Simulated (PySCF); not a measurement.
Compounds:
1. SMILES [SiH3]O[Si@@H](O[SiH2]C)P, CH$_{11}$O$_{2}$PSi$_{3}$
2. `C=C[P@@](=C)(C)/C=C\C`, C$_{7}$H$_{13}$P
3. `C(#C)[P@@](=C)(C)C(C)C`, C$_{7}$H$_{13}$P
4. `InChI=1S/C4H12Si/c1-4(2,3)5/h1-3,5H3`
5. SMILES C[SiH2]O[Si@H](C)C#N, C$_{3}$H$_{9}$NOSi$_{2}$
6. SMILES O=Cc1ccpc2ccccc12, C$_{10}$H$_{7}$OP
7. `C(/C)=C/P1[C@@H](C)[C@@H]1C`, C$_{7}$H$_{13}$P
8. SMILES N#Cc1ccno1, C$_{4}$H$_{2}$N$_{2}$O
9. `InChI=1S/CH11O2PSi3/c1-2-7(3-5)6-4/h7H,4,6H2,1,5H3/t7-/m1/s1`
10. SMILES O=CC(F)F, C$_{2}$H$_{2}$F$_{2}$O

How the numbers were obtained: GFN2-xTB structure, shielding tensors at PBE0/pcSseg-1 (GIAO), in PySCF 2.14 (one computed conformer, rapidly exchanging positions averaged, no relativistic terms, in vacuum).

References, each an isolated molecule treated in the same way: ¹H and ¹³C vs TMS. Shifts are as computed. Against solution values, carbons near 30 ppm lie about +3 ppm off and those near 130 ppm about +5 ppm. Of 1211 compounds with measured shifts, 218 miss one by over three times the rms of a fit or turn the order of signals round; such compounds aren't used in these exercises.

Q: Which show a ¹³C signal above 185 ppm?

A: 6 (200.2: aldehyde carbonyl carbon); 10 (196.0: aldehyde carbonyl carbon).

Q: Which show a ¹H signal between 3 and 4.5 ppm from a carbon-bound hydrogen?

A: 9 (3.98: hydrogen on a methyl carbon bonded to O).

Q: Which show a ¹³C signal below 10 ppm?

A: 1 (1.5: methyl carbon bonded to Si); 2 (0.8: carbon double-bonded to a heavier main-group atom); 3 (0.2: carbon double-bonded to a heavier main-group atom); 5 (2.0, -0.6: methyl carbon bonded to Si).

Q: Which give exactly 4 ¹³C signals?

A: 8 (δ 154.1, 152.1, 124.1, 114.1).

Run times: 10 timed runs behind this (PBE0/pcSseg-1 NMR shielding; inputs of 7 to 21 atoms) took 5.3 s to 1.9 min of wall time each (median 43 s), on one thread of various Arm Neoverse and Intel Xeon processors (where recorded). Some hosts were shared with other jobs.
